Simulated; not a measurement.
P III, configuration [Ne] 3s2 3d1 (not the ground configuration).

Method: non-relativistic Kohn-Sham, SCAN, spin-polarised, spherical densities, point nucleus; open shells are filled with parallel spins first; meta-GGA in the generalised Kohn-Sham scheme; computed with a radial shooting solver on a logarithmic mesh with Libxc functionals.

Energy parts (hartree):
total: -339.68632
kinetic: 339.26728
electron-nucleus: -796.72977
Hartree: 140.15692
exchange-correlation: -22.38076

Orbitals (lengths in bohr, moments of r in powers of bohr; r(max) is where P^2 peaks):
orbital	occ.	eigenvalue (hartree)	<r^4>	r(max)	<r>
1s up	1	-77.84930	0.0005476	0.06806	0.1040
1s down	1	-77.84999	0.0005476	0.06806	0.1040
2s up	1	-7.50749	0.1866	0.4193	0.5184
2s down	1	-7.50377	0.1859	0.4192	0.5180
2p up	3	-5.65437	0.1858	0.3546	0.4831
2p down	3	-5.65082	0.1846	0.3545	0.4824
3s up	1	-1.32135	19.17	1.505	1.745
3s down	1	-1.29536	18.47	1.506	1.733
3d up	1	-0.48587	112.3	2.052	2.576

The highest occupied level is 3d up at -13.221 eV. Virial ratio -V/T = 2.00124. Summed over all electrons, <r^2> = 17.21 bohr^2, which gives a Langevin (diamagnetic) susceptibility term of -13.6 x 10^-6 cm^3/mol. The spin density at the nucleus is -0.19341 e/bohr^3 (1s 0.00462, 2s -0.09905, 3s -0.09898), a Fermi contact field of -10.1 T. Spin moment in Bohr magnetons: 1.

Empty levels of this run are not shown, since the potential may be unsettled where no density lies.

Cost: the calculation behind this took 0.64 s of wall time on one thread (processor not recorded).
